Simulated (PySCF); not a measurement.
# Electron correlation in At (astatine, neutral)

[Xe] 4f14 5d10 6s1 6p5 6d1, one real determinant (an excited configuration). Calculation: PySCF 2.14, in aug-cc-pwCVTZ-PP with ECP60MDF; a scalar-relativistic core potential. Frozen: 5s2 5p6 5d10; 7 electrons correlated.

MP2 pair energies summed by pair of shells (mhartree):

| pair | energy | share (%) |
| --- | --- | --- |
| 6p-6p | -93.93 | 72.8 |
| 6p-6d | -20.48 | 15.9 |
| 6s-6p | -13.93 | 10.8 |
| 6s-6d | -0.64 | 0.5 |

Total MP2 correlation energy: -128.98 mhartree.

Same-spin part -26.10 and opposite-spin part -102.88 mhartree; SCS-MP2 scales them by 1/3 and 6/5 to -132.16 mhartree.

The reference is one real determinant that mixes LS terms of this configuration.
